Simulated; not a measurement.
All-electron atom: Fr3+ in [Xe] 4f14 5d10 6s1.75 6p4 7p0.25 (fractional occupations, a model configuration). Calculated with a radial shooting solver on a logarithmic mesh with Libxc functionals: scalar-relativistic Kohn-Sham, PBEsol, spin-polarised, spherical densities, point nucleus; open shells are filled with parallel spins first (spin-orbit coupling, left out, can overturn this in heavy ions).

Radial electron density D(r) = 4 pi r^2 rho(r):

```
   r/bohr * D(r) (the largest magnitude, 165, reaches the edge; | marks zero)
 0.001093 |     *
 0.001505 |         *
 0.002072 |             *
 0.002854 |                   *
  0.00393 |                          *
 0.005412 |                                 *
 0.007453 |                                       *
  0.01026 |                                        *
  0.01413 |                                     *
  0.01946 |                                   *
   0.0268 |                                         *
  0.03691 |                                                   *
  0.05083 |                                                      *
     0.07 |                                             *
   0.0964 |                                              *
   0.1328 |                                                    *
   0.1828 |                                     *
   0.2518 |                               *
   0.3467 |                                   *
   0.4775 |                   *
   0.6576 |          *
   0.9056 |        *
    1.247 |   *
    1.717 | *
    2.365 |*
    3.257 *
    4.485 *
    6.177 *
    8.506 *
```

D(r) has 4 maxima, at r = 0.00955, 0.0458, 0.128, 0.320 bohr, and minima at 0.0189, 0.0808, 0.229 bohr, inside which lie 1.86, 10.88, 30.15 electrons.

Cost: the run behind this took 0.47 s (wall time) on one thread (processor not recorded).
